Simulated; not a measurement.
Reactions of CH6ClNSSi, SMILES `N[SiH](S)CCl`.

Program: an electronic-structure code. Geometries: PBE0-D4/def2-TZVP. ΔE: electronic, gas phase. CCSD(T)/CBS adds triple-zeta CCSD(T) − MP2 to the extrapolated MP2 energy (def2 sets, frozen cores). This one scheme is used for every species. DFT in def2-TZVPP. def2 core potentials past Kr. For Ge, W outer-core shells are correlated without core-valence functions, which leaves a few kJ/mol of doubt a bond. Scalar relativity is left out up to krypton. One conformer a species, not always the lowest.

| reaction | PBE0-D4 (kJ/mol) | ωB97M-V (kJ/mol) | B2PLYP (kJ/mol) |
| --- | --- | --- | --- |
| `N[SiH](S)CCl` + `C[NH][AlH][Cl]` → `N[SiH](Cl)CCl` + `C[NH][AlH][SH]` | 14 | 14 | 14 |
| `N[SiH](S)CCl` + `FC[SiH3]` → `N[SiH2]S` + `FC([SiH3])CCl` | 35 | 35 | 32 |
| `N[SiH](S)CCl` + `OC[S][GeH3]` → `O[SiH](S)CCl` + `NC[S][GeH3]` | -54 | -58 | -58 |
| `N[SiH](S)CCl` + `CC=O` → `N[SiH](C=O)CCl` + CH₃SH | 137 | 132 | 131 |
| `N[SiH](S)CCl` + `C[O][AlH][SiH2][SiH3]` → `N[SiH]([SiH3])CCl` + `C[O][AlH][SiH2]S` | 34 | 34 | 31 |
| `N[SiH](S)CCl` + `COB(O)S` → `N[SiH](O)CCl` + `COB(S)S` | 22 | 19 | 15 |
| `N[SiH](S)CCl` + `[CH3][GeH3]` → `C[SiH](N)S` + `Cl[CH2][GeH3]` | 9 | 9 | 7 |
| `N[SiH](S)CCl` + `[O]=[W](=[S])([Cl])[Cl]` → `S[SiH](Cl)CCl` + `[NH2][W](=[O])(=[S])[Cl]` | -3 | -5 | 4 |
| `N[SiH](S)CCl` + `CB(N)F` → `N[SiH](N)S` + `CB(F)CCl` | 62 | 60 | 58 |
| `N[SiH](S)CCl` + `OB(F)[SiH2]S` → `N[SiH](O)S` + `FB(CCl)[SiH2]S` | 40 | 38 | 38 |

Give the CCSD(T)/CBS values in the same order. (Estimate.)

The program gave: 14, 34, -59, 132, 33, 16, 7, -2, 58, 36 kJ/mol.

Largest T1 diagnostic: 0.022, for `[NH2][W](=[O])(=[S])[Cl]`.

Wall times of runs on species here (5 to 14 atoms): PBE0-D4/def2-TZVPP single point (31 runs), 0.35 to 12 s each on 2 to 4 threads, plus one NVIDIA H100 GPU for one of the runs; PBE0-D4/def2-TZVP vibrational analysis (18 runs), 7.5 s to 5.3 min each on 2 to 4 threads. They ran on various AMD EPYC, Arm Neoverse and Intel Xeon processors (where recorded). Some hosts and some GPUs were shared, so the times are rough. The program was a development build.
